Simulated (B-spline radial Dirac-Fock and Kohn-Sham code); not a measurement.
What relativity does to the binding energies of Hs⁴⁺

System: the Hs⁴⁺ ion, configuration [Rn] 5f14 6d4 (predicted ground configuration).

Both columns are ΔSCF binding energies of the configuration average from a radial atomic solver: non-relativistic Hartree-Fock with a point nucleus, and Dirac-Fock with a finite nucleus and the Coulomb interaction alone, averaged over the two j levels with weights 2j+1.

| shell | Hartree-Fock (eV) | Dirac-Fock (eV) | shift (eV) | shift (%) |
| --- | --- | --- | --- | --- |
| 1s | 140909.5 | 174401.2 | +33491.67 | +23.77 |
| 2s | 25450.2 | 35019.3 | +9569.17 | +37.60 |
| 2p | 24726.0 | 28084.5 | +3358.50 | +13.58 |
| 3s | 6866.0 | 9392.1 | +2526.10 | +36.79 |
| 3p | 6500.5 | 7482.5 | +981.98 | +15.11 |
| 3d | 5824.1 | 5794.9 | -29.21 | -0.50 |
| 4s | 1959.7 | 2696.3 | +736.58 | +37.59 |
| 4p | 1780.2 | 2060.5 | +280.31 | +15.75 |
| 4d | 1445.4 | 1435.3 | -10.06 | -0.70 |
| 4f | 974.4 | 899.8 | -74.61 | -7.66 |
| 5s | 511.9 | 717.2 | +205.27 | +40.10 |
| 5p | 433.5 | 504.6 | +71.12 | +16.41 |
| 5d | 291.7 | 283.7 | -8.01 | -2.75 |
| 5f | 111.6 | 93.70 | -17.87 | -16.02 |
| 6s | 117.2 | 161.1 | +43.94 | +37.49 |
| 6p | 90.01 | 102.1 | +12.10 | +13.44 |
| 6d | 51.34 | 48.88 | -2.47 | -4.80 |

Relativity binds 1s, 2s, 2p, 3s, 3p, 4s, 4p, 5s, 5p, 6s, 6p more strongly, among those listed most of all 5s in relative terms, and 3d, 4d, 4f, 5d, 5f, 6d more weakly, because the contracted s and p shells screen the nucleus better.

Values without a named source are computed, but for edge energies of neutral atoms, which are taken from tables.
